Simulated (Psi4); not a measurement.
Here is a job for Psi4.
```
memory 2 GB

molecule {
-1 1
C     0.02175028   -0.12408657    0.25511709
C    -0.03382703   -0.78243920   -0.96149211
C    -0.03562593    0.72694132   -0.96482053
C    -0.03703522   -0.02725049    1.59144410
H     0.74712244   -1.39169963   -1.41643569
H     0.85066478    1.35445423   -1.19119110
H    -0.95600069    1.25563075   -1.25226488
H     0.06907213   -0.89566575    2.23581421
H    -0.20243112    0.91829006    2.10258625
}

set {
  basis sto-3g
  scf_type pk
  puream true
  d_convergence 1e-8
  dft_radial_points 99
  dft_spherical_points 590
}

energy('bhhlyp')
print_variables()
```

Problem. What does this run give for the total energy, number of basis functions, nuclear repulsion energy?

Solution. 
```
Quantity                          Value
-------------------------  ------------
total energy               -153.1708 Eh
number of basis functions            25
nuclear repulsion energy    102.0508 Eh
```

A gas-phase anion may not be bound at this level; its values then depend on the basis.
